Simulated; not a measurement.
Computed order of ionisation of actinium. At each step one electron was removed from each of the four highest sub-shells of the ion before, moves of one valence electron (up to charge 6) and the configuration listed by NIST were tried, and the lowest configuration was kept. Code: a radial shooting solver on a logarithmic mesh with Libxc functionals. Model: scalar-relativistic Kohn-Sham, LDA (Slater exchange, Perdew-Wang correlation), spin-polarised, spherical densities, finite nucleus; Fermi nuclear charge, rms radius of each element as measured or else 0.836 A^(1/3) + 0.57 fm. Open shells are filled with parallel spins first.

| species | lowest configuration found | NIST configuration | margin to the next tried (eV) | IE (eV) | NIST IE (eV) | kind |
|---|---|---|---|---|---|---|
| Ac | [Rn] 6d1 7s2 | same | 1.064 | 5.369 | 5.380 | exp. |
| Ac+ | [Rn] 7s2 | same | 0.718 | 12.011 | 11.75 | semi-emp. |
| Ac2+ | [Rn] 7s1 | same | 0.531 | 17.930 | 17.44 | semi-emp. |
| Ac3+ | [Rn] | same | 21.101 | 46.878 | 45 | semi-emp. |
| Ac4+ | [Hg] 6p5 | same | 21.851 | 57.995 | 55 | theory |
| Ac5+ | [Hg] 6p4 | same | 22.682 | 69.378 | 67 | theory |
| Ac6+ | [Hg] 6p3 | same | 23.583 | 83.865 | 79 | theory |
| Ac7+ | [Hg] 6p2 | same | 21.561 | 96.283 | 99 | theory |
| Ac8+ | [Hg] 6p1 | same | 23.121 | 108.84 | 114 | theory |
| Ac9+ | [Hg] | same | 24.926 | 148.46 | 144 | theory |
| Ac10+ | [Xe] 4f14 5d10 6s1 | same | 51.651 | 164.52 | 161 | theory |
| Ac11+ | [Xe] 4f14 5d10 | same | 53.353 | 236.54 | 233 | theory |
| Ac12+ | [Xe] 4f14 5d9 | same | 98.506 | 259.82 | 255 | theory |
| Ac13+ | [Xe] 4f14 5d8 | same | 99.787 | 283.52 | 279 | theory |

Reference values: NIST Atomic Spectra Database (exp. = measured, semi-emp. = semi-empirical, theory = theoretical value adopted there). Open shells are spherical and high-spin; term and fine-structure splittings are not resolved. Spin-orbit splitting is averaged out at the scalar-relativistic level. Tried without a valid solution: [Rn] 5f1 7s2.

Beside tabulated values, note that scalar-relativistic runs lack spin-orbit coupling.

Timing: 15 timed runs behind this took 0.34 to 5.3 s of wall time each (median 0.36 s), on one thread (processor not recorded).
